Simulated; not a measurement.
Reactions of C$_{6}$H$_{4}$Si, SMILES `C#C[SiH](C#C)C#C`.

Isolated molecules relaxed with PBE0-D4/def2-TZVP; ΔE leaves out vibrations. CCSD(T)/CBS is the MP2 limit (def2-TZVPP, def2-QZVPP) plus CCSD(T) − MP2 in def2-TZVPP, frozen cores. This one scheme is used for every species, atoms too. Functionals use def2-TZVPP. Open shells (•) are unrestricted, without spin–orbit coupling. Spin–orbit coupling would lower the free atoms: a little for C, Si. Bonds to Ge, Se are less sure, by a few kJ/mol each and by 10 to 20 or more in all where they break to atoms, as the def2 sets lack core-valence functions. Scalar relativity is left out up to krypton. One conformer a species, not always the lowest.

```json
{"reaction": "`C#C[SiH](C#C)C#C` + `CC(N)=O` → `C#CNC(C)=O` + `C#C[SiH2]C#C`", "PBE-D4 (kJ/mol)": "88", "ωB97M-V (kJ/mol)": "99", "CCSD/CBS(def2) (kJ/mol)": "105", "CCSD(T)/CBS(def2) (kJ/mol)": "106"}
{"reaction": "`C#C[SiH](C#C)C#C` → 6 C• + 4 H• + Si•", "PBE-D4 (kJ/mol)": "5271", "ωB97M-V (kJ/mol)": "5111", "CCSD/CBS(def2) (kJ/mol)": "4985", "CCSD(T)/CBS(def2) (kJ/mol)": "5098"}
{"reaction": "`C#C[SiH](C#C)C#C` + H₂ → `C#C[SiH2]C#C` + `C#C`", "PBE-D4 (kJ/mol)": "19", "ωB97M-V (kJ/mol)": "14", "CCSD/CBS(def2) (kJ/mol)": "12", "CCSD(T)/CBS(def2) (kJ/mol)": "17"}
{"reaction": "`C#C[SiH](C#C)C#C` + `C[SiH2]BS` → `C#CSB[SiH2]C` + `C#C[SiH2]C#C`", "PBE-D4 (kJ/mol)": "80", "ωB97M-V (kJ/mol)": "108", "CCSD/CBS(def2) (kJ/mol)": "127", "CCSD(T)/CBS(def2) (kJ/mol)": "112"}
{"reaction": "`C#C[SiH](C#C)C#C` + H₂Se → `C#C[SeH]` + `C#C[SiH2]C#C`", "PBE-D4 (kJ/mol)": "69", "ωB97M-V (kJ/mol)": "77", "CCSD/CBS(def2) (kJ/mol)": "80", "CCSD(T)/CBS(def2) (kJ/mol)": "80"}
{"reaction": "`C#C[SiH](C#C)C#C` + `[OH][GeH3]` → `C#[C][GeH2][OH]` + `C#C[SiH2]C#C`", "PBE-D4 (kJ/mol)": "19", "ωB97M-V (kJ/mol)": "17", "CCSD/CBS(def2) (kJ/mol)": "15", "CCSD(T)/CBS(def2) (kJ/mol)": "16"}
```

Largest T1 diagnostic: 0.015, for `C#CNC(C)=O`.

Wall-clock times of runs on species here (2 to 13 atoms): PBE-D4/def2-TZVPP single point (12 runs), 0.1 to 4.9 s each; B97M-V/def2-TZVPP single point (11 runs), 0.15 to 21 s each; wB97M-V/def2-TZVPP single point (12 runs), 0.15 to 22 s each; PBE0-D4/def2-TZVP relaxation (12 runs), 0.15 to 74 s each; MP2/def2-QZVPP single point (8 runs), 8 to 47 s each; CCSD(T)/def2-TZVPP single point (12 runs), 0.1 s to 9.4 min each. They ran on 2 to 4 threads of various AMD EPYC, Arm Neoverse and Intel Xeon processors (where recorded). Some hosts were shared, and the program was a development build.
